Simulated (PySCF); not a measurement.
**Computed spin Hamiltonian**

C₆H₈N (doublet state).
Structure used (GFN2-xTB), in Å, numbered top down from 1:
```xyz
15
C6H8N angstrom
C      3.0805   -0.9465    0.5639
C      1.9386   -0.6177   -0.0774
C      0.9197   -0.3379   -0.6934
C     -0.3255    0.0518   -1.3113
C     -1.1805    0.7643   -0.2813
C     -1.7162   -0.1065    0.8187
N     -1.3534    1.9987   -0.4278
H      3.1595   -1.8683    1.1120
H      3.9292   -0.2869    0.5431
H     -0.8540   -0.8339   -1.6783
H     -0.1355    0.7377   -2.1398
H     -2.4685   -0.7835    0.4131
H     -0.9126   -0.7081    1.2401
H     -2.1729    0.4901    1.6068
H     -1.9130    2.4548    0.2898
```

The hyperfine couplings belong to this conformer and change with its torsions.

As a line formula: `[H]/N=C(\C)CC#C[CH2]` [radical].

Computed, not measured: UKS B3LYP, pcH-1 on C H N, non-relativistic, mean-field spin-orbit, GIAO in PySCF. Geometry: GFN2-xTB, one conformer, isolated molecule. Couplings are sensitive to structure, and on GFN2-xTB geometries they can be far from those on DFT ones. No stability test was run, so a lower SCF solution isn't excluded.

* g1, g2, g3: 2.00219, 2.00287, 2.00323
* g_iso: 2.00277
* Form of g: rhombic: the two nearest values differ by 35 % of g3 − g1
* ⟨S²⟩: 0.7684 (exact 0.7500)
* α and β electrons: 26, 25
* HOMO–LUMO gap, α and β orbitals: 5.46, 4.61 eV
* Total energy: -288.11065 Eh
* Basis functions: 255

Hyperfine couplings atom by atom, in MHz; T1 to T3 are the principal values of the dipolar part:

```tsv
atom	isotope	a_iso	T1	T2	T3	Mulliken spin population
C1	13C	62.2	-59.6	-58.5	118.1	0.78
C2	13C	-63.7	-20.0	-2.1	22.0	-0.26
C3	13C	48.5	-45.7	-34.6	80.3	0.54
C4	13C	-18.0	-1.3	0.3	1.1	-0.04
C5	13C	44.8	-3.7	-2.9	6.6	0.02
C6	13C	-1.1	-0.7	0.3	0.4	0.00
N7	14N	2.1	-1.0	-0.4	1.3	0.01
H8	1H	-51.8	-27.7	-0.7	28.4	-0.03
H9	1H	-51.9	-27.7	-0.7	28.4	-0.04
H10	1H	29.8	-2.7	-2.6	5.4	0.01
H11	1H	19.4	-2.8	-2.5	5.3	0.01
H12	1H	0.1	-1.0	-0.8	1.8	0.00
H13	1H	0.2	-2.6	-1.5	4.0	0.00
H14	1H	0.2	-1.0	-0.6	1.6	0.00
H15	1H	6.2	-1.2	-0.9	2.1	0.00
```

The Mulliken spin populations are largest on C1 (+0.78), C3 (+0.54) and C2 (-0.26). The angles at C1 add up to 360.0°, so it is planar; its axial dipolar tensor and the negative couplings of its protons fit spin in a p orbital normal to that plane.

Axes: g3 points within 2° of the C3–C4 bond.

Under fast tumbling the dipolar parts average out, and these isotropic splittings remain: 1 × 1H (H9, I = 1/2, 2 lines) with 1.85 mT, 1 × 1H (H8, I = 1/2, 2 lines) with 1.85 mT, 2 × 1H (H10/H11, I = 1/2, 3 lines) with 0.88 mT, 1 × 1H (H15, I = 1/2, 2 lines) with 0.22 mT and 1 × 14N (N7, I = 1, 3 lines) with 0.07 mT.

Class means assume fast exchange of nuclei equivalent by connectivity; if that motion is slow, each nucleus keeps its own coupling. H8 and H9 aren't averaged: C1 is flat or nearly so (angle sum 360°), and its turn about the short C1–C2 bond (1.35 Å) is taken as slow. The 1H value of +24.6 MHz is a mean of couplings from 19.4 to 29.8 MHz in this one geometry, not an average over conformers.

The 13C coupling of C2 (-63.7 MHz) shows only in satellite lines or after enrichment, since that isotope makes up about 1.07 % of natural carbon.

Cost: the PySCF run behind this (15 atoms in its input) took 52 s of wall time on one thread of Arm Neoverse V1, with a peak memory of 1 GiB. The host was shared with other jobs.
